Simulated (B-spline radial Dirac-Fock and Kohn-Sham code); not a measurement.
# Kohn-Sham estimates against Dirac-Fock for the levels of Md¹⁷⁺

System: the Md¹⁷⁺ ion, configuration [Xe] 4f14 5d10 5f4 6s2.

The density-functional columns are spherical, spin-unpolarised Dirac-Kohn-Sham results without Breit or QED terms: −ε is minus the orbital energy of the initial state and ΔSCF the difference of two total energies. The reference in the last column comes from Dirac-Fock energy differences between relaxed states, corrected for Breit and QED terms. All numbers are from an atomic code on a B-spline grid, in eV; a selection of levels is shown. For the 1s level of heavy atoms much of the gap between ΔSCF and the reference is the Breit and QED part, -1027.9 eV here; for other levels the error of the functional can be larger.

```tsv
level	LDA −ε	LDA ΔSCF	Dirac-Fock
K	146020.7	146935.4	145898.7
L1	28582.4	28768.1	28774.8
L2	27717.6	27962.6	27815.0
L3	21566.0	21744.9	21732.9
M1	7688.5	7750.3	7825.1
M2	7280.8	7347.9	7387.2
M3	5829.0	5885.3	5940.6
M4	5184.3	5251.2	5269.8
M5	4907.3	4970.9	4997.1
N1	2317.7	2348.7	2403.4
N2	2126.5	2157.8	2199.4
N3	1729.2	1757.4	1800.4
N4	1426.5	1455.1	1481.9
N5	1356.2	1384.1	1411.4
N6	957.6	987.0	990.1
N7	937.9	966.9	971.0
O1	798.5	816.7	835.1
O2	717.7	735.6	746.9
O3	609.0	625.3	639.6
O4	488.1	503.6	505.7
O5	470.9	486.1	488.8
O6,7	326.4	340.0	337.2
P1	359.9	370.7	363.6
```

Values without a named source are computed, but for edge energies of neutral atoms, which are taken from tables.
